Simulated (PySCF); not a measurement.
Point groups of optimised structures. Computed with PBE0-D3(BJ)/def2-SVP geometry optimisation, gas phase (PySCF 2.14.0). The symmetry is that of the one conformer found, every atom within 0.08 Å of its image; none is proved a minimum here. Atoms past krypton carry def2 core potentials. The geometries of the anions come from a basis without diffuse functions.

(1) What symmetry has `[CH2:1]=[C:2]([CH3:3])[Br:4]` with H–C3–C2–C1 1° (nearest H)?

(2) `[CH3:1][C:2](=[S:3])[CH:4]([F:5])[F:6]` with C1–C2–C4–F5 -58°, H–C1–C2–S3 0° (nearest H): symmetry, top, dipole?

(3) Point group, rotor type and polarity of `[F:1][C@@H:2]1[CH2:3][C@H:4]([F:5])[S:6]1`?

(4) `C[NH3+]`: symmetry, top, dipole?

(5) Point group, rotor type and polarity of `[CH2:1]=[CH:2][C:3](=[O:4])[C:5]#[N:6]` with C1–C2–C3–O4 -1°?

(6) What symmetry has `[N]#[Mo-3]([F])([F])([F])([F])[F]` ([MoNF5]3-) [radical]?

## Answers

(1) Cs; asymmetric top; symmetry number 1; 2 operations, which sort the 9 atoms into 8 sets; dipole 1.57 D, in the ab plane, which is the mirror; heavy atoms equivalent by symmetry: none.

(2) Cs; near-prolate asymmetric top; symmetry number 1; 2 operations, which sort the 10 atoms into 8 sets; dipole 0.82 D, in the ab plane, which is the mirror; A, B, C = 4458, 1901, 1768 MHz; heavy atoms equivalent by symmetry: F5/F6.

(3) Cs; asymmetric top; symmetry number 1; 2 operations, which sort the 10 atoms into 7 sets; dipole 2.77 D, in the bc plane, which is the mirror; A, B, C = 4829, 2301, 1855 MHz; heavy atoms equivalent by symmetry: F1/F5, C2/C4.

(4) C3v; prolate symmetric top; symmetry number 3; 6 operations, which sort the 8 atoms into 4 sets; dipole about the centre of mass 2.31 D, along the axis; A, B, C = 84069, 20294, 20292 MHz.

(5) Cs; asymmetric top; symmetry number 1; 2 operations, which sort the 9 atoms into 9 sets; dipole 4.07 D, in the ab plane, which is the mirror; A, B, C = 9130, 2450, 1932 MHz.

(6) C4v; oblate symmetric top; symmetry number 4; 8 operations, which sort the 7 atoms into 4 sets; dipole about the centre of mass 0.51 D, along the axis; A, B, C = 1751, 1749, 1594 MHz.

Caution for open-shell metal species: one SCF solution and one stationary point were followed, and a lower state or a bent or distorted shape isn't ruled out.

Timing: 6 timed runs behind this (PBE0-D3(BJ)/def2-SVP geometry optimisation; inputs of 7 to 10 atoms) needed 3.6 s to 3.6 min of wall time each (median 25 s), on one thread of various Arm Neoverse and Intel Xeon processors (where recorded). Some hosts were shared, so the times are rough.
